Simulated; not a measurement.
Cost and result for the atomization energy of C$_{2}$H$_{9}$BSi$_{2}$ (14 atoms, 15 bonds).

```
atom    x (Å)    y (Å)    z (Å)
  B1  -0.5690   1.6780  -0.3988
 Si2   0.8040   0.3724  -0.0692
  C3   1.5303  -0.8187  -1.3110
  C4   0.1572  -0.4911   1.4511
 Si5  -1.4880   0.0228   0.6018
  H6  -0.8133   2.4250   0.5177
  H7  -0.7700   2.0654  -1.5126
  H8   0.9052  -1.7143  -1.3791
  H9   2.5244  -1.1395  -0.9858
 H10   1.6126  -0.3657  -2.2997
 H11   0.2707   0.0700   2.3790
 H12   0.3745  -1.5461   1.6013
 H13  -2.4844   0.5767   1.5469
 H14  -2.0541  -1.1347  -0.1417
```

Charge 0, multiplicity 1. The bonds changed during the relaxation, so this is another structure than the one it started from. The structure was optimised at the PBE0-D4/def2-TZVP level. Program: an electronic-structure code. All runs use 4 threads of an Arm Neoverse V1 on a shared host. Times are those of one run each, without the atoms' runs, and a repeat can differ threefold. Electronic energies, without spin–orbit coupling; frozen cores. CCSD(T)/CBS adds CCSD(T) − MP2 in def2-TZVPP to the MP2 limit, and its time is that of the two runs behind it. T1 = 0.013. B3LYP takes the VWN-RPA correlation (the form of Gaussian; ORCA's B3LYP/G).

CCSD(T)/CBS is a level of theory with its own doubt, some kJ/mol a heavy atom from the limit and from the frozen cores, so smaller differences don't rank the functionals.

```tsv
level	functions	wall time
PBE-D4/def2-TZVPP (with forces)	303	3.8 s
PBE0-D4/def2-TZVPP	303	4.7 s
r2SCAN-D4/def2-TZVPP (with forces)	303	7.5 s
B3LYP-D4/def2-TZVPP (with forces)	303	8 s
B2PLYP/def2-TZVPP	303	9 s
ωB97X-V/def2-TZVPP	303	12 s
ωB97M-V/def2-TZVPP (with forces)	303	18 s
MP2/def2-QZVPP	581	39 s
CCSD(T)/def2-TZVPP	303	16 min
CCSD(T)/CBS(def2)	–	16 min
```

Problem. What atomization energy does each give, and how far from CCSD(T)/CBS? (Estimate.)

Solution. Computed: 
```tsv
level	atomization (kcal/mol)	difference from CCSD(T)/CBS	per bond
PBE-D4/def2-TZVPP (with forces)	1190.3	18.6	1.2
PBE0-D4/def2-TZVPP	1180.6	8.9	0.6
r2SCAN-D4/def2-TZVPP (with forces)	1184.3	12.6	0.8
B3LYP-D4/def2-TZVPP (with forces)	1174.0	2.3	0.2
B2PLYP/def2-TZVPP	1159.2	-12.5	-0.8
ωB97X-V/def2-TZVPP	1178.8	7.1	0.5
ωB97M-V/def2-TZVPP (with forces)	1178.4	6.7	0.4
MP2/def2-QZVPP	1168.7	-3.0	-0.2
CCSD(T)/def2-TZVPP	1144.9	-26.8	-1.8
CCSD(T)/CBS(def2)	1171.7	0.0	0.0
```

From PBE to PBE0 (25 % exact exchange), in def2-TZVPP and without D4, the atomization energy moves by −8.5 kcal/mol: exact exchange takes away binding that semilocal exchange gives to molecules. The D4 term adds +13.1 kcal/mol with B3LYP and +6.9 kcal/mol with PBE0; it sums over pairs of atoms, weighted by their polarisabilities, and B3LYP, whose exchange is more repulsive, gets the larger term. In def2-TZVPP, CCSD(T) changes the Hartree–Fock value by +261.9 kcal/mol (the triples alone add +16.0 kcal/mol) and MP2 changes it by +269.9 kcal/mol; breaking electron pairs costs correlation energy, which Hartree–Fock lacks.
